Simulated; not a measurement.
Starting geometry of a relaxation: [Si(O)H3]−, start shape: square planar, trans H/H, H/O.

```xyz
5

Si     0.0000     0.0335     0.0000
H      1.3748     0.0335     0.0000
H      0.0000     1.4083     0.0000
H     -1.3748     0.0335     0.0000
O      0.0000    -1.5088     0.0000
```
Charge -1, spin multiplicity 1.

Problem. Does this structure survive relaxation with PBE/def2-TZVPD, restricted, and what comes out?

Solution. After 8 energy evaluations the energy has fallen by 116.6 kJ/mol and the intended bonds are there, in a shape that is four-coordinate with largest angles of 180° and 171°, trans H/H, H/O. The end point (C2v): first-order saddle, 923i cm⁻¹. The lowest imaginary mode moves mainly H3, H2, H4. The symmetry of the start probably held the run here.
Followed downhill from there, the structure relaxes by a further 228.9 kJ/mol and now the bonds are those of the previous point, in a shape that is four-coordinate with largest angles of 117° and 117° (now against before: H–Si 1.54 against 1.58/1.61 Å; sorted bond angles differing by up to 70°). The end point (C3v): minimum.

Final distances Si1–H2 1.543 Å, Si1–H3 1.543 Å, Si1–H4 1.543 Å, Si1–O5 1.583 Å; angles at Si1 101, 101, 101, 117, 117, 117°.

Bonds are judged by distance (1.2 times the sum of covalent radii, 1.32 for bridging hydrogen, 1.5 where pieces are held stiffly; atoms across a flat four-ring of two O, N, S or halogen bridges, and doubly bridged s-block atoms, are not joined).
